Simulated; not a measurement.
Reaction (substitution at a C–Se bond): `B[Se]C=O` + `OC(F)(F)F` → `O=COC(F)(F)F` + `B[SeH]`

Isolated molecules relaxed with PBE0-D4/def2-TZVP; ΔE leaves out vibrations. CCSD(T)/CBS is the MP2 limit (def2-TZVPP, def2-QZVPP) plus CCSD(T) − MP2 in def2-TZVPP, frozen cores. For Se outer-core shells are correlated without core-valence functions, which leaves a few kJ/mol of doubt a bond. Scalar relativity is left out up to krypton. One conformer a species, not always the lowest.

`B[Se]C=O`:

Z-matrix (Å, degrees):
```
B
Se 1 1.899
H 1 1.189 2 118.4
H 1 1.194 2 118.7 3 -180.0
C 2 1.960 1 96.6 3 180.0
O 5 1.184 2 123.7 1 -180.0
H 5 1.107 2 111.2 1 0.0
```

`OC(F)(F)F`:

Cartesian coordinates in Å:
```
O -0.870 -0.479 -0.450
C 0.203 -0.035 0.219
F 1.273 0.108 -0.576
F 0.496 -0.905 1.167
F -0.011 1.160 0.786
H -1.091 0.151 -1.146
```

`O=COC(F)(F)F`:

Z-matrix (Å, degrees):
```
C
F 1 1.321
F 1 1.322 2 108.8
O 1 1.376 2 106.5 3 120.6
F 1 1.322 2 108.8 3 -118.7
C 4 1.368 1 119.2 2 180.0
O 6 1.183 4 126.1 1 -0.0
H 6 1.097 4 107.2 1 180.0
```

`B[SeH]`:

Cartesian coordinates in Å:
```
B -0.626 0.088 -0.083
Se 0.904 -0.456 0.901
H -0.522 0.540 -1.177
H -1.673 -0.057 0.468
H 1.917 -0.115 -0.108
```

| species | CCSD(T)/CBS(def2) energy (Eh) |
| --- | --- |
| `B[Se]C=O` | -2540.51661 |
| `OC(F)(F)F` | -413.21409 |
| `O=COC(F)(F)F` | -526.42431 |
| `B[SeH]` | -2427.30556 |

Problem. Work out ΔE.

Solution. ΔE = (-526.42431) + (-2427.30556) − (-2540.51661) − (-413.21409) = 0.00083 Eh = +2.2 kJ/mol.

Largest T1 diagnostic among the species: 0.016.

From PBE to PBE0 (25 % exact exchange), in def2-TZVPP and without D4, ΔE moves by −6.2 kJ/mol. At CCSD(T), def2-SVP lies −26.0 kJ/mol from the extrapolated value and def2-TZVPP −3.7 kJ/mol. In def2-TZVPP, CCSD(T) changes the Hartree–Fock value by +17.7 kJ/mol (the triples alone add +3.1 kJ/mol) and MP2 changes it by +23.2 kJ/mol.

Wall-clock times of runs on species here (5 to 8 atoms): PBE0-D4/def2-TZVPP single point (4 runs), 1.1 to 4.1 s each on 2 to 4 threads; MP2/def2-QZVPP single point (3 runs), 7.5 to 27 s each on 2 to 4 threads; CCSD(T)/def2-TZVPP single point (4 runs), 9.5 s to 2 min each on 2 to 4 threads; CCSD(T)/def2-QZVPP single point, 3.2 min on 2 threads. They ran on AMD EPYC 9R45 or Arm Neoverse V1 (where recorded). Some hosts were shared, and the program was a development build.
